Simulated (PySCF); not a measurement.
Ga(F)2(OH)(AsH3) (AsF2GaH4O), SMILES [AsH3].[F][Ga]([OH])[F] (of its parts, which are bonded in the computed structure), neutral, multiplicity 1.

Coordinates come from a PBE0-D3(BJ)/def2-SVP optimisation. One conformer was computed; it need not be the lowest.

Calculation: IEF-PCM-M06-2X/def2-SVP (PySCF).

The values are the electrostatic part of the solvation free energy, E(continuum) − E(gas) at the gas-phase geometry, in a cavity of scaled van der Waals radii (PySCF's table); cavitation and dispersion terms are not included. A continuum can't describe solvent molecules that bind to the metal. In vacuum the orbital gap is 10.42 eV. The dipole moment in vacuum is 5.14 D.

```
solvent            ε  ΔG(elec) (kcal/mol)  dipole (D)  gap (eV)
-------------  -----  -------------------  ----------  --------
water          78.36                -15.0        6.21     10.56
benzene         2.27                 -7.2        5.65     10.69
chlorobenzene   5.70                -11.7        5.97     10.64
```
